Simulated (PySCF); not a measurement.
HNP (SMILES [NH+]#P), charge +1, singlet, at a GFN2-xTB geometry; HF/aug-cc-pVDZ, IEF-PCM(water) (PySCF).

The PySCF input:
```python
from pyscf import gto, scf, solvent

mol = gto.Mole()
mol.atom = '''
    N    -0.000000   -0.000000   -0.904238
    P     0.000000    0.000000    0.549084
    H    -0.000000   -0.000000   -1.906591
'''
mol.basis = 'aug-cc-pvdz'
mol.charge = 1
mol.spin = 0
mol.verbose = 4
mol.build()

mf = scf.RHF(mol)
mf = mf.PCM()
mf.with_solvent.method = 'IEF-PCM'
mf.with_solvent.eps = 78.3553
mf.kernel()
```

**Question.** Predict the main parts of the log of this PySCF run.

**Answer.** 
```
PySCF version 2.14.0

[INPUT] verbose = 4
[INPUT] num. atoms = 3
[INPUT] num. electrons = 22
[INPUT] charge = 1
[INPUT] spin (= nelec alpha-beta = 2S) = 0
[INPUT] symmetry False subgroup None
[INPUT] Mole.unit = angstrom
[INPUT] Symbol           X                Y                Z      unit          X                Y                Z       unit  Magmom
[INPUT]  1 N      0.000000000000   0.000000000000  -0.904238000000 AA    0.000000000000   0.000000000000  -1.708762171424 Bohr   0.0
[INPUT]  2 P      0.000000000000   0.000000000000   0.549084000000 AA    0.000000000000   0.000000000000   1.037618379381 Bohr   0.0
[INPUT]  3 H      0.000000000000   0.000000000000  -1.906591000000 AA    0.000000000000   0.000000000000  -3.602934821561 Bohr   0.0

nuclear repulsion = 45.1600560228021
number of shells = 21
number of NR pGTOs = 96
number of NR cGTOs = 59
basis = aug-cc-pvdz
ecp = {}

******** <class 'pyscf.solvent._attach_solvent.PCMRHF'> ********
method = PCMRHF
initial guess = minao
damping factor = 0
level_shift factor = 0
DIIS = <class 'pyscf.scf.diis.CDIIS'>
diis_start_cycle = 1
diis_space = 8
diis_damp = 0
SCF conv_tol = 1e-09
SCF conv_tol_grad = None
SCF max_cycles = 50
direct_scf = True
direct_scf_tol = 1e-13
******** <class 'pyscf.solvent.pcm.PCM'> (In testing) ********

WARN: PCM is an experimental feature. It is still in testing.
Features and APIs may be changed in the future.

lebedev_order = 29 (302 grids per sphere)
eps = 78.3553
frozen = False
Set gradient conv threshold to 3.16228e-05
Initial guess from minao.
PCM E_diel = -0.000161260568282986
Solvent Energy = -0.000161260568282986
init E= -395.902097673573
  HOMO = -0.400422807264749  LUMO = -0.045294493002533  gap/eV = 9.66353
PCM E_diel = -0.115267099414444
Solvent Energy = -0.115267099414444
cycle= 1 E= -395.545633348282  delta_E= 0.356  |g|= 0.294  |ddm|= 1.69
  HOMO = -0.592403897753269  LUMO = -0.0426442554236288  gap/eV = 14.95972
PCM E_diel = -0.113865968819469
Solvent Energy = -0.113865968819469
cycle= 2 E= -395.579913871478  delta_E= -0.0343  |g|= 0.0949  |ddm|= 0.439
  HOMO = -0.539159582036909  LUMO = -0.00525004522148164  gap/eV = 14.52842
PCM E_diel = -0.113349006672563
Solvent Energy = -0.113349006672563
cycle= 3 E= -395.581789747385  delta_E= -0.00188  |g|= 0.0445  |ddm|= 0.106
  HOMO = -0.545507189319778  LUMO = -0.00300727000476175  gap/eV = 14.76217
PCM E_diel = -0.113636591953525
Solvent Energy = -0.113636591953525
cycle= 4 E= -395.582330255089  delta_E= -0.000541  |g|= 0.0144  |ddm|= 0.0398
  HOMO = -0.54430555546397  LUMO = -0.00291383187083103  gap/eV = 14.73202
PCM E_diel = -0.113573435231152
Solvent Energy = -0.113573435231152
cycle= 5 E= -395.582389351619  delta_E= -5.91e-05  |g|= 0.00174  |ddm|= 0.0177
  HOMO = -0.544381586190998  LUMO = -0.00287166001251476  gap/eV = 14.73524
PCM E_diel = -0.1135881414226
Solvent Energy = -0.1135881414226
cycle= 6 E= -395.582391865855  delta_E= -2.51e-06  |g|= 0.000508  |ddm|= 0.00495
  HOMO = -0.544418332079409  LUMO = -0.00287696387400724  gap/eV = 14.73609
PCM E_diel = -0.113591940134424
Solvent Energy = -0.113591940134424
cycle= 7 E= -395.582392038229  delta_E= -1.72e-07  |g|= 0.000158  |ddm|= 0.00118
  HOMO = -0.544407366423569  LUMO = -0.0028731631278957  gap/eV = 14.73590
PCM E_diel = -0.11359268203777
Solvent Energy = -0.11359268203777
cycle= 8 E= -395.582392051153  delta_E= -1.29e-08  |g|= 2.54e-05  |ddm|= 0.000321
  HOMO = -0.544406315510242  LUMO = -0.00287360818807742  gap/eV = 14.73586
PCM E_diel = -0.113592657201562
Solvent Energy = -0.113592657201562
cycle= 9 E= -395.58239205143  delta_E= -2.78e-10  |g|= 2.57e-06  |ddm|= 5.42e-05
  HOMO = -0.544406100066577  LUMO = -0.00287344600394809  gap/eV = 14.73585
PCM E_diel = -0.113592651907126
Solvent Energy = -0.113592651907126
Extra cycle  E= -395.582392051434  delta_E= -3.92e-12  |g|= 9.32e-07  |ddm|= 5.1e-06
converged SCF energy = -395.582392051434
```
